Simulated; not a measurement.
cis-[VBr2(NCMe)4]2+ (C₈H₁₂Br₂N₄V²⁺). Total charge 2; doublet. Geometry r2SCAN-D4/def2-SVP.

```csv
atom,x (Å),y (Å),z (Å)
Br1,1.667,-2.680,0.520
Br2,0.013,-1.812,-2.647
C3,-1.359,1.553,-1.359
C4,-2.144,2.672,-1.816
C5,0.575,0.531,2.335
C6,0.709,1.158,3.624
C7,3.080,0.386,-1.507
C8,4.312,0.946,-1.992
C9,-2.267,-2.556,0.480
C10,-3.423,-3.311,0.883
N11,-0.729,0.644,-1.009
N12,0.479,0.009,1.303
N13,2.089,-0.082,-1.122
N14,-1.328,-1.960,0.147
V15,0.398,-1.067,-0.509
H16,-2.444,2.509,-2.864
H17,-1.553,3.599,-1.750
H18,-3.047,2.776,-1.194
H19,1.280,0.498,4.298
H20,-0.286,1.343,4.059
H21,1.242,2.117,3.523
H22,4.352,0.856,-3.090
H23,5.163,0.395,-1.558
H24,4.386,2.008,-1.712
H25,-3.107,-4.170,1.496
H26,-3.950,-3.684,-0.011
H27,-4.108,-2.678,1.470
```

Single mean-field runs in def2-TZVP are fitted with def2-universal-jkfit. Another isomer (doublet) lies 0.21 eV lower at PBE0-D4/def2-TZVP; other spin states weren't run for this one.

(1) Estimate the α-spin orbital energies around the gap (eV) with PBE-D4/def2-SVP, PBE-D4/def2-TZVP, B97M-V/def2-TZVP, PBE0-D4/def2-SVP, PBE0-D4/def2-TZVP.

Answers

(1) 
```
orbital  PBE-D4/def2-SVP  PBE-D4/def2-TZVP  B97M-V/def2-TZVP  PBE0-D4/def2-SVP  PBE0-D4/def2-TZVP
 HOMO−5           -14.86            -14.82            -15.21            -16.20             -16.11
 HOMO−4           -14.44            -14.41            -14.70            -15.77             -15.64
 HOMO−3           -13.94            -13.92            -14.34            -15.69             -15.60
 HOMO−2           -13.94            -13.91            -14.17            -15.09             -15.02
 HOMO−1           -13.42            -13.42            -13.67            -14.42             -14.39
   HOMO           -12.44            -12.37            -13.13            -14.36             -14.30
   LUMO           -12.08            -12.00            -12.22            -11.53             -11.33
 LUMO+1           -11.71            -11.64            -11.87            -11.24             -11.05
 LUMO+2            -9.82             -9.76             -9.93             -9.21              -9.06
 LUMO+3            -9.50             -9.44             -9.32             -8.65              -8.50
 LUMO+4            -7.78             -7.81             -7.50             -6.79              -6.82
 LUMO+5            -7.73             -7.76             -7.46             -6.75              -6.76
 β HOMO           -13.49            -13.48            -13.82            -14.65             -14.58
 β LUMO           -11.55            -11.50            -11.30            -10.65             -10.56
```

Wall time of the runs with 27 atoms in the input: PBE0-D4/def2-SVP single point, 7 s; PBE0-D4/def2-TZVP single point, 8 s; PBE-D4/def2-SVP single point, 9 s; PBE-D4/def2-TZVP single point, 11 s; B97M-V/def2-TZVP single point, 13 s. They ran on one NVIDIA H100 GPU, with 2 threads of AMD EPYC 7R13. Launch command: `dft run in.yaml --threads 2 --pin off --events-out ev --progress --plain --max-ram 32768MiB --backend cuda --devices 0, --max-vram 18GiB`. The times give a sense of scale, and aren't a controlled comparison. The hosts and some GPUs were shared, so the times are rough. The program was a development build.
